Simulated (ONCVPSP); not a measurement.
**u(r) = r·R(r): atom against pseudo-atom (uranium (U))**

Columns: radius, all-electron u(r) and pseudo u(r) of the 6p shell (level -29.31 eV) of uranium in the configuration [Xe] 4f14 5d10 5f3 6s2 6p6 6d1 7s1; PBE, scalar-relativistic, ONCV scheme, ONCVPSP 4.0.1.

| r (bohr) | all-electron | pseudo |
| --- | --- | --- |
| 0.200 | 0.1573 | 0.0265 |
| 0.400 | -0.0382 | 0.1087 |
| 0.600 | -0.4677 | 0.2405 |
| 0.800 | -0.2029 | 0.3940 |
| 1.000 | 0.2658 | 0.5396 |
| 1.200 | 0.6290 | 0.6687 |
| 1.400 | 0.8241 | 0.7781 |
| 1.600 | 0.8821 | 0.8448 |
| 1.800 | 0.8513 | 0.8409 |
| 2.000 | 0.7719 | 0.7714 |
| 2.200 | 0.6721 | 0.6721 |
| 2.400 | 0.5692 | 0.5692 |
| 2.600 | 0.4725 | 0.4725 |
| 2.800 | 0.3866 | 0.3866 |
| 3.000 | 0.3129 | 0.3129 |
| 3.200 | 0.2510 | 0.2510 |
| 3.400 | 0.2000 | 0.2000 |
| 3.600 | 0.1585 | 0.1585 |
| 3.800 | 0.1250 | 0.1250 |
| 4.000 | 0.0981 | 0.0981 |
| 4.200 | 0.0768 | 0.0768 |
| 4.400 | 0.0599 | 0.0599 |
| 4.600 | 0.0466 | 0.0466 |
| 4.800 | 0.0361 | 0.0361 |
| 5.000 | 0.0279 | 0.0279 |
| 5.200 | 0.0216 | 0.0216 |

(1) How many radial nodes do the two functions have?

(2) At about which radius was the pseudo-wave matched?

(3) Where does each function peak?

(4) Is the pseudo-wave norm-conserving?

Answers

(1) The all-electron 6p function has n − l − 1 = 4 (the table is too coarse to show those close to the nucleus); the pseudo-wave has 0, since the states of the same l below it are removed with the core.

(2) 2.15 bohr, where the columns begin to agree (steps of 0.20 bohr).

(3) Outermost all-electron maximum near 1.60 bohr, pseudo maximum near 1.60 bohr (to the table’s step).

(4) Yes: the ONCV scheme keeps the norm inside the radius equal to the all-electron one, which fixes the energy derivative of the logarithmic derivative at the level.

Run time: the ONCVPSP run behind this took 5.9 s (wall time) on one thread (processor not recorded).
